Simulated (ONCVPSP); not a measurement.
## Reading a pseudo-wave (At (Z = 85))

Columns: radius, all-electron u(r) and pseudo u(r) of the 5p shell (level -116.78 eV) of astatine in the configuration [Kr] 4d10 4f14 5s2 5p6 5d10 6s2 6p5; PBEsol, scalar-relativistic, ONCV scheme, ONCVPSP 4.0.1.

```tsv
r (bohr)	all-electron	pseudo
0.078	0.1695	0.0303
0.155	0.3396	0.1158
0.232	-0.3989	0.2475
0.310	-0.7054	0.4132
0.388	-0.4508	0.5936
0.465	0.0425	0.7682
0.542	0.5331	0.9231
0.620	0.9124	1.0469
0.698	1.1456	1.1288
0.775	1.2490	1.1653
0.852	1.2565	1.1594
0.930	1.1981	1.1154
1.008	1.1001	1.0414
1.085	0.9844	0.9482
1.162	0.8633	0.8440
1.240	0.7439	0.7354
1.318	0.6331	0.6302
1.395	0.5346	0.5339
1.472	0.4480	0.4478
1.550	0.3721	0.3720
1.628	0.3074	0.3073
1.705	0.2534	0.2533
1.782	0.2081	0.2081
1.860	0.1700	0.1699
1.938	0.1384	0.1384
2.015	0.1128	0.1127
```

**Question.** How many radial nodes do the two functions have?

**Answer.** The all-electron 5p function has n − l − 1 = 3 (the table is too coarse to show those close to the nucleus); the pseudo-wave has 0, since the states of the same l below it are removed with the core.

**Question.** At about which radius was the pseudo-wave matched?

**Answer.** 1.55 bohr. The columns agree to 0.0005 from 1.47 bohr on; several derivatives are matched, so the curves merge somewhat inside the radius.

**Question.** Is the pseudo-wave norm-conserving?

**Answer.** Yes: the ONCV scheme keeps the norm inside the radius equal to the all-electron one, which fixes the energy derivative of the logarithmic derivative at the level.

Cost: the ONCVPSP run behind this took 7.8 s of wall time on one thread (processor not recorded).
